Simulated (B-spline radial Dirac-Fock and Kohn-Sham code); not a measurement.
# X-ray scattering factor of Cm⁷³⁺

System: the Cm⁷³⁺ ion in the configuration 1s2 2s2 2p6 3s2 3p6 3d5.

The computed values come from a radial atomic solver: configuration-average Dirac-Fock orbitals. f₀ is the Fourier transform of the spherical electron density, S the Waller-Hartree incoherent function, and s = sin θ/λ. The electron scattering factor follows from the Mott-Bethe formula f_e = 0.023934 Å⁻¹·(Z − f₀)/s².

```
s (Å⁻¹)      f₀      S  f_e (Å)
      0  23.000  0.000        –
   0.07  22.990  0.010  356.617
   0.08  22.987  0.013  273.047
    0.1  22.979  0.020  174.768
   0.11  22.975  0.024  144.445
   0.13  22.965  0.033  103.433
   0.16  22.947  0.050   68.299
   0.18  22.933  0.063   53.975
   0.22  22.900  0.094   36.148
   0.26  22.860  0.132   25.895
    0.3  22.814  0.175   19.463
   0.36  22.733  0.251   13.531
   0.42  22.638  0.340    9.954
    0.5  22.489  0.478    7.038
   0.59  22.293  0.660    5.068
    0.7  22.014  0.918    3.614
   0.82  21.663  1.240    2.646
   0.97  21.160  1.696    1.904
   1.14  20.515  2.273    1.390
   1.35  19.626  3.055    1.003
   1.59  18.516  4.010    0.734
   1.88  17.093  5.203    0.534
   2.22  15.395  6.593    0.391
```

f₀ starts at the number of electrons, 23. The sum of ⟨r²⟩ over the electrons is 0.2817 bohr². For an ion f_e diverges as s goes to zero, because of the net charge.
